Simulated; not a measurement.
U, configuration [Rn] 5f1 6d1 7s2 7p2 (not the ground configuration). Calculated with a radial shooting solver on a logarithmic mesh with Libxc functionals: scalar-relativistic Kohn-Sham, PBEsol, spin-unpolarised, spherical densities, finite nucleus; Fermi nuclear charge, rms radius 5.8571 fm.

Local quantities along the radius. ELF = 1/(1 + alpha^2) is the electron localisation function; alpha = (tau - tau_W)/tau_unif compares the Pauli kinetic energy density with that of the uniform gas; s = |grad rho|/(2 (3 pi^2)^(1/3) rho^(4/3)) is the reduced gradient; 4 pi r^2 rho is in e/bohr; r v_xc is r times the local exchange-correlation potential (hartree bohr). tau is taken from the large components.

| r (bohr) | ELF | alpha | s | 4 pi r^2 rho | r v_xc |
|---|---|---|---|---|---|
| 0.00145 | 0.999 | 0.02549 | 0.7952 | 35.18 | -0.1819 |
| 0.001702 | 0.999 | 0.02823 | 0.7513 | 42.56 | -0.2002 |
| 0.002013 | 0.999 | 0.03194 | 0.7142 | 51.53 | -0.2217 |
| 0.002362 | 0.999 | 0.03654 | 0.6869 | 61.20 | -0.2442 |
| 0.002772 | 0.998 | 0.04263 | 0.6670 | 71.85 | -0.2687 |
| 0.003253 | 0.997 | 0.05083 | 0.6543 | 83.24 | -0.2949 |
| 0.003848 | 0.996 | 0.06283 | 0.6485 | 95.53 | -0.3240 |
| 0.004516 | 0.994 | 0.07915 | 0.6502 | 106.9 | -0.3525 |
| 0.005299 | 0.990 | 0.1029 | 0.6588 | 117.2 | -0.3813 |
| 0.006268 | 0.981 | 0.1409 | 0.6749 | 125.9 | -0.4107 |
| 0.007356 | 0.963 | 0.1972 | 0.6959 | 131.1 | -0.4370 |
| 0.008633 | 0.924 | 0.2861 | 0.7197 | 132.9 | -0.4605 |
| 0.01021 | 0.840 | 0.4357 | 0.7410 | 130.9 | -0.4812 |
| 0.01198 | 0.699 | 0.6556 | 0.7450 | 126.1 | -0.4970 |
| 0.01406 | 0.523 | 0.9545 | 0.7137 | 120.5 | -0.5102 |
| 0.01664 | 0.381 | 1.274 | 0.6234 | 116.9 | -0.5258 |
| 0.01952 | 0.335 | 1.408 | 0.4914 | 118.6 | -0.5516 |
| 0.02291 | 0.382 | 1.273 | 0.3635 | 127.5 | -0.5993 |
| 0.0271 | 0.512 | 0.9763 | 0.2895 | 144.0 | -0.6721 |
| 0.0318 | 0.649 | 0.7349 | 0.2870 | 162.5 | -0.7486 |
| 0.03732 | 0.731 | 0.6060 | 0.3305 | 176.8 | -0.8169 |
| 0.04415 | 0.735 | 0.6007 | 0.3994 | 180.4 | -0.8684 |
| 0.05181 | 0.646 | 0.7400 | 0.4595 | 170.9 | -0.8925 |
| 0.0608 | 0.480 | 1.040 | 0.4688 | 154.7 | -0.8973 |
| 0.07192 | 0.356 | 1.344 | 0.3747 | 143.5 | -0.9099 |
| 0.0844 | 0.393 | 1.243 | 0.2448 | 147.5 | -0.9765 |
| 0.09904 | 0.553 | 0.8991 | 0.2038 | 163.0 | -1.090 |
| 0.1162 | 0.685 | 0.6774 | 0.2641 | 173.8 | -1.190 |
| 0.1375 | 0.687 | 0.6750 | 0.3772 | 163.4 | -1.231 |
| 0.1613 | 0.522 | 0.9567 | 0.4602 | 135.2 | -1.201 |
| 0.1893 | 0.324 | 1.444 | 0.3905 | 110.4 | -1.153 |
| 0.224 | 0.363 | 1.326 | 0.1923 | 107.9 | -1.232 |
| 0.2628 | 0.585 | 0.8415 | 0.1637 | 120.7 | -1.381 |
| 0.3084 | 0.711 | 0.6371 | 0.2703 | 123.7 | -1.486 |
| 0.3649 | 0.672 | 0.6988 | 0.4259 | 102.5 | -1.474 |
| 0.4282 | 0.482 | 1.037 | 0.5424 | 71.61 | -1.360 |
| 0.5025 | 0.319 | 1.460 | 0.4894 | 49.64 | -1.247 |
| 0.5944 | 0.419 | 1.179 | 0.3334 | 41.18 | -1.272 |
| 0.6975 | 0.616 | 0.7897 | 0.3522 | 37.59 | -1.334 |
| 0.8186 | 0.628 | 0.7695 | 0.4761 | 30.83 | -1.326 |
| 0.9683 | 0.473 | 1.054 | 0.5864 | 21.72 | -1.239 |
| 1.136 | 0.365 | 1.318 | 0.5757 | 15.27 | -1.159 |
| 1.333 | 0.434 | 1.142 | 0.5233 | 11.67 | -1.143 |
| 1.577 | 0.575 | 0.8603 | 0.5894 | 8.978 | -1.137 |
| 1.851 | 0.550 | 0.9037 | 0.7554 | 6.339 | -1.080 |
| 2.172 | 0.348 | 1.369 | 0.9110 | 4.021 | -0.9745 |
| 2.57 | 0.197 | 2.018 | 0.8803 | 2.523 | -0.8797 |
| 3.016 | 0.240 | 1.778 | 0.7198 | 1.876 | -0.8756 |
| 3.539 | 0.435 | 1.139 | 0.7115 | 1.527 | -0.8957 |
| 4.153 | 0.579 | 0.8525 | 0.8829 | 1.179 | -0.8906 |
| 4.912 | 0.559 | 0.8875 | 1.208 | 0.7761 | -0.8401 |
| 5.765 | 0.426 | 1.161 | 1.697 | 0.4378 | -0.7350 |
| 6.765 | 0.247 | 1.745 | 2.470 | 0.2051 | -0.5796 |
| 8.003 | 0.100 | 3.001 | 3.814 | 0.07546 | -0.4464 |
| 9.391 | 0.030 | 5.646 | 6.164 | 0.02370 | -0.3675 |
| 11.02 | 0.006 | 12.44 | 10.91 | 0.005836 | -0.2790 |
| 13.04 | 0.001 | 35.62 | 22.15 | 0.0009726 | -0.1739 |
| 15.3 | 0.000 | 124.1 | 48.58 | 0.0001243 | -0.09417 |

On this mesh the ELF has minima near r = 0.020, 0.072, 0.19, 0.50, 1.1, 2.6 bohr, which separate the shells, and maxima near 0.044 (0.73), 0.14 (0.69), 0.31 (0.71), 0.82 (0.63), 1.6 (0.57), 4.2 (0.58).

Self-consistent cycle (total energy in hartree, residual of the potential): 1: -27953.83917, 9e+00; 2: -27954.86084, 5e+00; 3: -27954.26487, 7e-01; 4: -27954.05140, 7e-02; 5: -27954.05860, 1e-02; 6: -27954.06275, 1e-03; 7: -27954.06281, 7e-04; 8: -27954.06282, 1e-04; 9: -27954.06282, 5e-06; 10: -27954.06282, 4e-06; 11: -27954.06282, 4e-07; 12: -27954.06282, 3e-08; 13: -27954.06282, 2e-08.

Time and hardware: the calculation behind this took 0.17 s on one thread of Arm Neoverse V2. The host was shared with other jobs.
